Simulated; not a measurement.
Reactions of `C[CH](F)[GaH][NH2]`.

Computed with an electronic-structure code on PBE0-D4/def2-TZVP structures; ΔE is electronic, products minus reactants. CCSD(T)/CBS is the MP2 limit (def2-TZVPP, def2-QZVPP) plus CCSD(T) − MP2 in def2-TZVPP, frozen cores. This one scheme is used for every species. Functionals use def2-TZVPP. For Br, Ga outer-core shells are correlated without core-valence functions, which leaves a few kJ/mol of doubt a bond. Scalar relativity is left out up to krypton. Each species was taken in one conformer, which may not be the lowest.

```csv
reaction,PBE-D4 (kJ/mol)
`C[CH](F)[GaH][NH2]` + `[SiH3][SiH3]` → `[NH2][GaH][SiH2][SiH3]` + `CCF`,-67
`C[CH](F)[GaH][NH2]` + `CC(O)F` → `CC(F)[O][GaH][NH2]` + `CCF`,-86
`C[CH](F)[GaH][NH2]` + `BN` → `BNC(C)F` + `[NH2][GaH2]`,1
`C[CH](F)[GaH][NH2]` + `[NH2][Ga]([SH])[Cl]` → `C[NH][Ga]([SH])[Cl]` + `[NH2][GaH][CH2]F`,53
`C[CH](F)[GaH][NH2]` + `OB(F)Br` → `COB(F)Br` + `[NH2][GaH][CH2]F`,65
```

Q: Give the CCSD(T)/CBS values in the same order. (An estimate is asked.)

A: The calculation gave: -59, -95, 2, 56, 67 kJ/mol.

Largest T1 diagnostic: 0.015, for `[NH2][GaH][SiH2][SiH3]`.

Wall-clock times of runs on species here: PBE0-D4/def2-TZVP vibrational analysis (11 runs), 9 s to 6.8 min each. They ran on 2 to 4 threads of various AMD EPYC, Arm Neoverse and Intel Xeon processors (where recorded), plus one NVIDIA H100 GPU for one of the runs. Some shared hosts and GPUs; development build.
